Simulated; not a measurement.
Results of a calculation; reference values are marked as such.
Species: Bh. Configuration: [Rn] 5f14 6d5 7s2.

Code: a radial shooting solver on a logarithmic mesh with Libxc functionals. Model: scalar-relativistic Kohn-Sham, PBE, spin-polarised, spherical densities, finite nucleus; open shells are filled with parallel spins first (spin-orbit coupling, left out, can overturn this in heavy ions); Fermi nuclear charge, rms radius 5.97 fm (estimated from 0.836 A^(1/3) + 0.57 fm).

Energy parts (eV):
total: -1128726.29
kinetic: 1439558.93
electron-nucleus: -2959572.41
Hartree: 408303.09
exchange-correlation: -17015.90

Orbitals (lengths in bohr, moments of r in powers of bohr; <r^-3> diverges for s and p1/2):
orbital  occ.  eigenvalue (eV)  <r^-3>
1s up       1        -169863.6       -
1s down     1        -169863.6       -
2s up       1        -33816.34       -
2s down     1        -33816.23       -
2p up       3        -26210.32   93240
2p down     3        -26210.22   93240
3s up       1        -8939.430       -
3s down     1        -8939.398       -
3p up       3        -6894.723   24050
3p down     3        -6894.690   24050
3d up       5        -5527.905    2257
3d down     5        -5527.835    2257
4s up       1        -2479.978       -
4s down     1        -2479.895       -
4p up       3        -1816.837    6832
4p down     3        -1816.763    6832
4d up       5        -1296.027   600.5
4d down     5        -1295.937   600.5
4f up       7        -793.9972   140.4
4f down     7        -793.9123   140.4
5s up       1        -607.4604       -
5s down     1        -607.2522       -
5p up       3        -390.1544    1872
5p down     3        -389.9793    1871
5d up       5        -205.2504   142.0
5d down     5        -205.0828   142.1
5f up       7         -35.9995   21.41
5f down     7         -35.5152   21.65
6s up       1         -97.5112       -
6s down     1         -96.5075       -
6p up       3         -44.2567   316.2
6p down     3         -42.2472   327.3
6d up       5          -5.2973   10.50
6d down     0          -2.6797   9.950
7s up       1          -8.0040       -
7s down     1          -5.8248       -

The highest occupied level is 6d up at -5.297 eV. Summed over all electrons, <r^2> = 83.96 bohr^2, which gives a Langevin (diamagnetic) susceptibility term of -66.5 x 10^-6 cm^3/mol.

Time and hardware: the calculation behind this needed 0.48 s of wall time on one thread (processor not recorded).
